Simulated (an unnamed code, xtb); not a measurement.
# Isomers of C2H4BrFSi in order of energy

4 gas-phase structures of C2H4BrFSi, from a drawn sample of its isomers (lower ones may exist). Each was relaxed with GFN2-xTB; where two conformers were screened, the lower at r2SCAN-D4/def2-SVP is listed:

A. `F[SiH2]/C=C/Br`, a singlet
B. `F[SiH2]/C=C\Br`, a singlet
C. `C=C(Br)[SiH2]F`, a singlet
D. `C=C[Si@H](F)Br`, a singlet

Which do you expect lowest at r2SCAN-D4/def2-SVP, and how would the others follow?

Calculated order at r2SCAN-D4/def2-SVP: D (0.0), C (34.5), A (34.8), B (35.0) kcal/mol. Less than 1 kcal/mol parts C and A; A and B, so the order within those pairs means little.

Energies above the lowest of each column, in kcal/mol; the last columns are at PBE-D3(BJ)/def2-SVP geometries and were run for some of them only (a dash: not run or not comparable):

| structure | GFN2-xTB | HF/STO-3G | r2SCAN-D4/def2-SVP | PBE-D3(BJ)/def2-SVP | CCSD(T)/def2-SVP + ΔMP2/def2-TZVPP |
| --- | --- | --- | --- | --- | --- |
| D | 0.0 | 0.0 | 0.0 | 0.0 | 0.0 |
| C | 24.1 | 31.1 | 34.5 | 32.6 | 33.8 |
| A | 22.4 | 29.4 | 34.8 | 32.6 | 34.4 |
| B | 22.0 | 30.5 | 35.0 | – | – |

Every level run on D puts it lowest or level with the lowest. Flexible structures stand in one conformer each, not always the lowest. Frequencies (GFN2-xTB) were run for A, C, D alone. ΔMP2 is the change of the MP2 energy from the smaller to the larger basis.

Over these structures GFN2-xTB departs from r2SCAN-D4/def2-SVP by 4.5 kcal/mol on average once a common shift is removed. The r2SCAN-D4/def2-SVP energy: about 2.2 s on a shared host (unnamed code).

Hardware used for the timed runs behind this: 2 threads of Intel Xeon at 2.7 GHz. The machines were shared, and the unnamed code was a development build.
